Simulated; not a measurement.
A set of 12 reactions (substitution), with CCSD(T)/CBS values in kJ/mol:

```
                                                                           reaction     ΔE
`C[SiH](C)C#N` + `[OH][W]([F])(=[S])=[S]` → `C[O][W]([F])(=[S])=[S]` + `C[SiH2]C#N`   88.7
                                        `CNC[SeH]` + `N=CO` → `N=COC[SeH]` + CH₃NH₂   35.9
                                    `FCC1=C(F)N1` + `N=CO` → `O/C=N/CF` + `FC1=CN1`   13.0
                 `C=C(F)SC` + `[F][Al]([SH])[Cl]` → `C[S][Al]([F])[Cl]` + `C=C(F)S`   24.3
                                    `CCC(=O)CC(C)=O` + H₂S → `CCC(=O)S` + `CC(C)=O`  -12.7
                                        `NC(N)S` + `N[SiH3]` → `NC(S)N[SiH3]` + NH₃   -8.4
                                           `C=C(C)CCC` + CH₃OH → `C=C(C)OC` + `CCC`    4.4
      `CC(C)(C)I` + `[NH2][Zr]([F])([F])[F]` → `CC(C)(C)[NH][Zr]([F])([F])[F]` + HI   19.5
                                             `C=C(F)B(O)F` + HI → `C=C(F)I` + `OBF`   64.4
     `[CH3][Al]([OH])[CH2]F` + `S[SiH2][SeH]` → `CS[SiH2][SeH]` + `[OH][AlH][CH2]F`   54.8
                             `[CH3][SbH][CH2]S` + `OCCO` → `COCCO` + `S[CH2][SbH2]`   68.9
                             `FC(F)(F)[SiH2]Cl` + CH₃SH → `CSC(F)(F)F` + `[SiH3]Cl`   11.6
```

Gas-phase electronic energies from the program, PBE0-D4/def2-TZVP geometries. CCSD(T)/CBS adds triple-zeta CCSD(T) − MP2 to the extrapolated MP2 energy (def2 sets, frozen cores). This one scheme is used for every species. DFT in def2-TZVPP. B3LYP here is the variant with VWN-RPA as its local correlation; programs differ in this. Elements past krypton have def2 core potentials. For I, Sb, Se, W, Zr outer-core shells are correlated without core-valence functions, which leaves a few kJ/mol of doubt a bond. Scalar relativity is left out up to krypton. Each species was taken in one conformer, which may not be the lowest.

Problem. Give the mean, mean absolute and largest difference (level minus CCSD(T)/CBS, kJ/mol) for: PBE0-D4, B3LYP-D4, ωB97X-V, ωB97M-V, PBE, r2SCAN, B3LYP, HF/def2-TZVPP, MP2/def2-TZVPP, SCS-MP2/def2-TZVPP, HF/def2-QZVPP, MP2/def2-QZVPP, MP2/CBS(def2), CCSD/CBS(def2). (Estimate.)

Solution. Computed: 
```json
{"level": "PBE0-D4", "mean": "-1.6", "mean absolute": "3.5", "largest": "-8.6"}
{"level": "B3LYP-D4", "mean": "-3.0", "mean absolute": "4.4", "largest": "-11.0"}
{"level": "ωB97X-V", "mean": "-3.0", "mean absolute": "4.3", "largest": "-13.1"}
{"level": "ωB97M-V", "mean": "-1.0", "mean absolute": "3.1", "largest": "-8.3"}
{"level": "PBE", "mean": "-2.6", "mean absolute": "5.3", "largest": "-15.9"}
{"level": "r2SCAN", "mean": "-2.1", "mean absolute": "4.8", "largest": "-16.5"}
{"level": "B3LYP", "mean": "-2.7", "mean absolute": "6.5", "largest": "-15.3"}
{"level": "HF/def2-TZVPP", "mean": "-2.6", "mean absolute": "7.9", "largest": "-27.8"}
{"level": "MP2/def2-TZVPP", "mean": "-0.2", "mean absolute": "2.0", "largest": "-4.8"}
{"level": "SCS-MP2/def2-TZVPP", "mean": "-1.9", "mean absolute": "2.3", "largest": "-7.7"}
{"level": "HF/def2-QZVPP", "mean": "-2.6", "mean absolute": "7.8", "largest": "-27.9"}
{"level": "MP2/def2-QZVPP", "mean": "0.6", "mean absolute": "3.0", "largest": "-7.5"}
{"level": "MP2/CBS(def2)", "mean": "1.3", "mean absolute": "4.2", "largest": "9.4"}
{"level": "CCSD/CBS(def2)", "mean": "0.7", "mean absolute": "1.5", "largest": "3.9"}
```

The largest T1 diagnostic in the set is 0.022, for `[OH][W]([F])(=[S])=[S]` (customary mark 0.02).

CCSD(T)/CBS is a level of theory with its own doubt, and the functionals carry their triple-zeta basis error, so these figures describe this set and don't rank the functionals.

Wall times of runs on species here (2 to 19 atoms): PBE0-D4/def2-TZVPP single point (46 runs), 0.25 to 15 s each on 2 to 8 threads, plus one NVIDIA H100 GPU for 4 of the runs; wB97X-V/def2-TZVPP single point (46 runs), 0.45 to 28 s each on 2 to 8 threads, plus one NVIDIA H100 GPU for 4 of the runs; wB97M-V/def2-TZVPP single point (46 runs), 0.7 to 18 s each on 2 to 8 threads, plus one NVIDIA H100 GPU for 4 of the runs; MP2/def2-QZVPP single point (36 runs), 4.9 to 38 s each on 2 to 8 threads, plus one NVIDIA H100 GPU for 5 of the runs; PBE0-D4/def2-TZVP relaxation (46 runs), 0.6 s to 4.9 min each on 2 to 8 threads, plus one NVIDIA H100 GPU for 5 of the runs; PBE0-D4/def2-TZVP vibrational analysis (33 runs), 2.9 s to 4.2 min each on 2 to 8 threads, plus one NVIDIA H100 GPU for one of the runs. They ran on various AMD EPYC, Arm Neoverse and Intel Xeon processors (where recorded). Some hosts and some GPUs were shared, and the program was a development build.
